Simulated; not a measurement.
Reactions of C$_{2}$HBF$_{2}$, SMILES `C#CB(F)F`.

Calculated with an electronic-structure code (gas phase, PBE0-D4/def2-TZVP geometries, no zero-point term in ΔE). CCSD(T)/CBS adds triple-zeta CCSD(T) − MP2 to the extrapolated MP2 energy (def2 sets, frozen cores). This one scheme is used for every species, atoms too. Functionals use def2-TZVPP. No spin–orbit coupling; open shells (•) take unrestricted orbitals. Spin–orbit coupling would lower the free atoms: a little for B, C, F. Bonds to Se are less sure, by a few kJ/mol each and by 10 to 20 or more in all where they break to atoms, as the def2 sets lack core-valence functions. Scalar relativity is left out up to krypton. One conformer a species, not always the lowest.

```tsv
reaction	CCSD(T)/def2-SVP (kJ/mol)	MP2/CBS(def2) (kJ/mol)	r2SCAN-D4 (kJ/mol)	CCSD(T)/CBS(def2) (kJ/mol)
`C#CB(F)F` + `N[SiH3]` → `FB(F)N[SiH3]` + `C#C`	-83	-73	-70	-74
`C#CB(F)F` + H₂O → `C#CB(O)F` + H–F	8	5	9	7
`C#CB(F)F` → B• + 2 C• + 2 F• + H•	2854	3099	2989	2959
`C#CB(F)F` + CH₃OH → `COB(F)F` + `C#C`	-105	-91	-90	-92
`C#CB(F)F` + H₂ → `FBF` + `C#C`	18	21	28	17
`C#CB(F)F` + `C[SeH]` → `C[Se]B(F)F` + `C#C`	-9	-21	-17	-19
`C#CB(F)F` + `CBF` → `C#CB(C)F` + `FBF`	-10	-14	-11	-12
`C#CB(F)F` + `CNC` → `CN(C)B(F)F` + `C#C`	-90	-85	-81	-85
`C#CB(F)F` + CH₄ → `C#CB(C)F` + H–F	166	137	149	139
`C#CB(F)F` + H₂ → `C#CBF` + H–F	149	129	141	127
```

Largest T1 diagnostic: 0.015, for `C#CBF`.

Wall times of runs on species here (2 to 12 atoms): CCSD(T)/def2-SVP single point (19 runs), 0.1 to 11 s each; PBE0-D4/def2-TZVP vibrational analysis (19 runs), 0.15 s to 3.2 min each. They ran on 2 to 4 threads of various AMD EPYC and Arm Neoverse processors (where recorded). Some hosts were shared with other jobs. The program was a development build.
